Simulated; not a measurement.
## Abstraction of Cl: In(CH3)Cl2 + GeH2(CH3) → In(CH3)Cl + GeH2(CH3)Cl

Gas-phase species: In(CH3)Cl2, singlet; GeH2(CH3), doublet; In(CH3)Cl, doublet; GeH2(CH3)Cl, singlet. A radical takes Cl: the energy is the difference in strength between the In–Cl bond broken and the Ge–Cl bond made.

Shapes, held fixed at every level: PBE0-D4/def2-TZVP. Programs: an electronic-structure code. Electronic energies: no zero-point or thermal term.

```tsv
level	kind	ΔE (kJ/mol)	less CCSD(T)/def2-TZVPP
MP2/def2-SVP	perturbation theory	-17.5	+18.3
HF/def2-SVP	Hartree–Fock	-24.4	+11.4
SPW92/def2-TZVPP	LDA	-44.9	-9.1
PBE0-D4/def2-TZVPP	global hybrid	-39.1	-3.3
B2PLYP/def2-TZVPP	double hybrid	-41.1	-5.3
CCSD(T)/def2-SVP	coupled cluster or CI	-22.4	+13.4
CCSD/def2-SVP	coupled cluster or CI	-21.9	+13.9
CCSD(T)/def2-TZVPP	coupled cluster or CI	-35.8	0.0
```

The highest level, CCSD(T)/def2-TZVPP, gives ΔE = -35.8 kJ/mol; the levels span -44.9 to -17.5. The column of differences is taken from that level and isn't an error. No measured value is set beside it here. Spin contamination: In(CH3)Cl (⟨S²⟩ up to 0.78). Open shells run unrestricted. For atoms past krypton def2 sets carry core potentials with scalar relativity. Relativity is left out for Ge. Outer-core shells of Ge, In are correlated, in sets that cover them unevenly.

Timing: 23 timed runs behind this (inputs of 6 to 8 atoms) needed 1.2 s to 3.1 min of wall time each (median 4.8 s), on 2 to 4 threads of Arm Neoverse V1 (where recorded). Some hosts were shared, so the times are rough. The program was a development build.
